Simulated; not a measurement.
Np IV, configuration [Rn] 5f3 7p1 (not the ground configuration). Calculated with a radial shooting solver on a logarithmic mesh with Libxc functionals: scalar-relativistic Kohn-Sham, PBE, spin-polarised, spherical densities, finite nucleus; open shells are filled with parallel spins first (spin-orbit coupling, left out, can overturn this in heavy ions); Fermi nuclear charge, rms radius 5.7436 fm. Some entries of the table are withheld. Estimate them.

orbital  occ.  eigenvalue (hartree)  <1/r> (bohr^-1)
1s up       1             -4375.227            125.0
1s down     1             -4375.227            125.0
2s up       1             -822.5368            29.47
2s down     1             -822.5365            29.47
2p up       3             -681.4952            24.49
2p down     3             -681.4948            24.49
3s up       1             -209.3529            10.86
3s down     1             -209.3410            10.86
3p up       3             -170.2804            9.458
3p down     3             -170.2681            9.458
3d up       5             -136.8188            8.764
3d down     5             -136.8092            8.764
4s up       1             -54.59812            4.743
4s down     1             -54.59026            4.742
4p up       3             -41.83073            4.163
4p down     3             -41.82418            4.163
4d up       5             -29.13628            3.761
4d down     5             -29.12910            3.761
4f up       7             -15.75561            3.419
4f down     7             -15.74415            3.419
5s up       1             -13.13597            2.145
5s down     1             -13.09662            2.149
5p up       3              -9.16732            1.850
5p down     3              -9.11490            1.854
5d up       5              -5.02143            1.540
5d down     5              -4.95543            1.545
6s up       1              -2.94339           0.9369
6s down     1              -2.87386           0.9317
6p up       3              -1.93790           0.7625
6p down     3              -1.88237           0.7557
5f up       3                   (1)              (2)
5f down     0                   (3)              (4)
7p up       1              -0.69128           0.3308

Answer. 
(1) 5f up eigenvalue (hartree): -1.27677
(2) 5f up <1/r> (bohr^-1): 1.025
(3) 5f down eigenvalue (hartree): -1.20583
(4) 5f down <1/r> (bohr^-1): 1.020

The calculation behind this took 0.32 s of wall time on one thread (processor not recorded).
